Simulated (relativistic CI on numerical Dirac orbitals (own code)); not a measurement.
Slater and spin-orbit integrals, Ts13+

These numbers are calculated, not measured: Dirac-Coulomb-Breit CI, KLI orbitals optimised for each configuration, model QED (radiative potential, 1s self-energy scaled to tabulated hydrogen-like ionisation energies up to Z = 110 and extrapolated), unscaled Slater integrals (own radial code, finite nucleus).

Slater integrals F^k, G^k are unscaled and averaged over j, outside the closed core [Xe] 4f14 5d10 5f14; ζ comes from projecting the Hamiltonian with its Breit term on Σ l·s of the shell.

- 6s2 6p6 6d4: F^2(6d,6d) = 91730, F^4(6d,6d) = 63607, ζ(6d) = 25771 cm⁻¹; <r>(6d) = 1.179, <r^2>(6d) = 1.546 (bohr units).
- 6s2 6p6 6d3 7s: F^2(6d,6d) = 91840, F^4(6d,6d) = 63671, ζ(6d) = 26062, G^2(6d,7s) = 43893 cm⁻¹; <r>(6d) = 1.176, <r^2>(6d) = 1.54, <r>(7s) = 1.506, <r^2>(7s) = 2.504 (bohr units).
- 6s2 6p6 6d3 6f: F^2(6d,6d) = 91849, F^4(6d,6d) = 63674, ζ(6d) = 26154, F^2(6d,6f) = 73697, F^4(6d,6f) = 48814, G^1(6d,6f) = 82894, G^3(6d,6f) = 53118, G^5(6d,6f) = 38931, ζ(6f) = 2674.7 cm⁻¹; <r>(6d) = 1.176, <r^2>(6d) = 1.539, <r>(6f) = 1.501, <r^2>(6f) = 2.518 (bohr units).

Problem. Give the Racah parameters of the d shell in 6s2 6p6 6d4.

Solution. B = F²/49 − 5F⁴/441 = 1151 cm⁻¹ and C = 35F⁴/441 = 5048 cm⁻¹.

Averages of the first 10 configurations, taken without configuration mixing, which lowers the lowest level and can move excited configurations by several eV; other configurations of the list can lie among them:

```csv
Configuration,Parity,States,Average energy above the lowest level (eV)
6s2 6p6 6d4,even,210,20.6
6s2 6p6 6d3 7s,even,240,47.3
6s2 6p6 6d3 6f,odd,1680,92.5
6s2 6p5 6d5,odd,1512,116.7
6s2 6p6 6d3 7p,odd,720,82.1
6s2 6p6 6d2 7s 7p,odd,540,109.4
6s2 6p6 6d2 6f 7s,odd,1260,120.4
6s2 6p6 6d3 6g,even,2160,148.6
6s2 6p6 6d2 5g 7p,odd,4860,162.0
6s2 6p6 6d3 8s,even,240,125.2
```

The calculation behind this took 2.2 s of wall time on one thread of Intel Xeon 6975P-C (Granite Rapids). The host was shared, so the time is rough.
